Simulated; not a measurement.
Reaction (ligand exchange at a B–C bond): `C=C(C)BC` + `NC[SiH3]` → `CBNC[SiH3]` + `C=CC`

Computed with an electronic-structure code on PBE0-D4/def2-TZVP structures; ΔE is electronic, products minus reactants. CBS: MP2 limit from def2 TZ/QZ plus the TZ coupled-cluster correction, frozen cores. DFT in def2-TZVPP. B3LYP here is the variant with VWN-RPA as its local correlation; programs differ in this. Each species was taken in one conformer, which may not be the lowest.

Q: Is it downhill or uphill in electronic energy at CCSD(T)/CBS, and by how much? (Best estimate.)

A: Computed: Downhill: ΔE = -1.32 eV.

Q: What do these levels give: PBE0-D4, B3LYP, MP2/def2-TZVPP, SCS-MP2/def2-TZVPP, CCSD/def2-TZVPP, CCSD(T)/def2-TZVPP? (Estimate.)

A: Computed: PBE0-D4 -1.32, B3LYP -1.37, MP2/def2-TZVPP -1.32, SCS-MP2/def2-TZVPP -1.32, CCSD/def2-TZVPP -1.33, CCSD(T)/def2-TZVPP -1.33 eV.

Largest T1 diagnostic among the species: 0.012.

Wall times of runs on species here: CCSD(T)/def2-TZVPP single point (4 runs), 11 s to 3.5 min each. They ran on 2 to 4 threads of Arm Neoverse V2 or Intel Xeon 6975P-C (where recorded). Some shared hosts; development build.
